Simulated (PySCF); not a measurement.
Compound: Cu(AsMe3)H, C3H10AsCu (singlet state).
Bonds: Cu1–As2, As2–C3, As2–C4, As2–C5. Hydrogens: H15 on Cu1; H6, H7, H8 on C3; H9, H10, H11 on C4; H12, H13, H14 on C5.

Method: PBE0-D3(BJ)/def2-SVP geometry optimisation, gas phase (PySCF).

Question: Give the optimised bond lengths and angles.

Answer: 
| bond | length (Å) |
| --- | --- |
| Cu1–As2 | 2.321 |
| Cu1–H15 | 1.527 |
| As2–C3, As2–C4, As2–C5 | 1.944 |
| C3–H6 and 8 like bonds | 1.099 |

Bonds in one row agree within 0.01 Å and their mean is given. A selection of angles:
| angle | degrees |
| --- | --- |
| As2–Cu1–H15 | 179.8 |
| Cu1–As2–C3 | 116.9 |
| C3–As2–C4 | 100.8 |
| As2–C3–H6 | 110.9 |
| As2–C3–H7 | 109.2 |
| H6–C3–H7 | 109.6 |
| H7–C3–H8 | 108.4 |

All 3 As–C bonds measure 1.944 Å. As2 (arsenic bonded to 3 C and Cu) is distorted tetrahedral (angles from 100.8° to 117.4°).

Point group: C3v (tolerance 0.08 Å). Not checked by PBE0-D3(BJ)/def2-SVP frequencies.

Timing: a run of the PBE0-D3(BJ)/def2-SVP geometry optimisation behind this (15 atoms in its input) needed 82 s of wall time on one thread of Arm Neoverse V1, with a peak memory of 0.61 GiB. The host was shared, so the time is rough.
